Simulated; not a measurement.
IrC₆⁻, 7 atoms. Hardware: 4 threads of Arm Neoverse V1 on a shared host.

In the def2 sets Ir takes a core potential; there is no spin–orbit coupling. Correlated methods freeze 6 core orbitals; core or outer-core shells of Ir are correlated, in sets that lack core-valence functions.

Question: How many basis functions does each of these runs have, and roughly what does it cost? CCSD(T)/def2-SVPD, charge -1 singlet, energy, from earlier orbitals; r2SCANh-D4/def2-TZVPD, charge -1 singlet, energy, from earlier orbitals; PBE-D4/def2-TZVPD, charge -1 singlet, energy and forces, from earlier orbitals; revPBE-D4/def2-TZVPD, charge -1 singlet, energy, from earlier orbitals; r2SCAN-D4/def2-TZVPD, charge -1 singlet, energy, from earlier orbitals; r2SCAN-D4/def2-SVPD, charge -1 singlet, relaxation, 7 steps; ωB97X-V/def2-TZVPD, charge -1 singlet, energy, from earlier orbitals; MP2/def2-TZVPD, charge -1 singlet, energy, from earlier orbitals; PBE0-D4/def2-TZVPD, charge -1 singlet, energy, from earlier orbitals; PBE0-D4/def2-SVP, charge -1 singlet, energy with a search over starts.

Answer: Other jobs shared the machine, so times can vary by a factor of up to 3. A dash marks memory too small to be measured apart from the calling script's.

```json
{"run": "PBE0-D4/def2-SVP, charge -1 singlet, energy with a search over starts", "functions": "116", "fitting or Cholesky vectors": "1305", "wall time": "3.4 s", "peak host memory (GiB)": "–"}
{"run": "PBE-D4/def2-TZVPD, charge -1 singlet, energy and forces, from earlier orbitals", "functions": "265", "fitting or Cholesky vectors": "1424", "wall time": "3.5 s", "peak host memory (GiB)": "–"}
{"run": "revPBE-D4/def2-TZVPD, charge -1 singlet, energy, from earlier orbitals", "functions": "265", "fitting or Cholesky vectors": "1424", "wall time": "3.8 s", "peak host memory (GiB)": "–"}
{"run": "r2SCAN-D4/def2-TZVPD, charge -1 singlet, energy, from earlier orbitals", "functions": "265", "fitting or Cholesky vectors": "1424", "wall time": "5.5 s", "peak host memory (GiB)": "–"}
{"run": "PBE0-D4/def2-TZVPD, charge -1 singlet, energy, from earlier orbitals", "functions": "265", "fitting or Cholesky vectors": "1480", "wall time": "8.5 s", "peak host memory (GiB)": "0.71"}
{"run": "r2SCANh-D4/def2-TZVPD, charge -1 singlet, energy, from earlier orbitals", "functions": "265", "fitting or Cholesky vectors": "1424", "wall time": "9.5 s", "peak host memory (GiB)": "0.74"}
{"run": "r2SCAN-D4/def2-SVPD, charge -1 singlet, relaxation, 7 steps", "functions": "155", "fitting or Cholesky vectors": "1316", "wall time": "18 s", "peak host memory (GiB)": "–"}
{"run": "MP2/def2-TZVPD, charge -1 singlet, energy, from earlier orbitals", "functions": "265", "fitting or Cholesky vectors": "1796", "wall time": "32 s", "peak host memory (GiB)": "0.94"}
{"run": "ωB97X-V/def2-TZVPD, charge -1 singlet, energy, from earlier orbitals", "functions": "265", "fitting or Cholesky vectors": "1444", "wall time": "36 s", "peak host memory (GiB)": "1.2"}
{"run": "CCSD(T)/def2-SVPD, charge -1 singlet, energy, from earlier orbitals", "functions": "155", "fitting or Cholesky vectors": "1538", "wall time": "90 s", "peak host memory (GiB)": "1.7"}
```
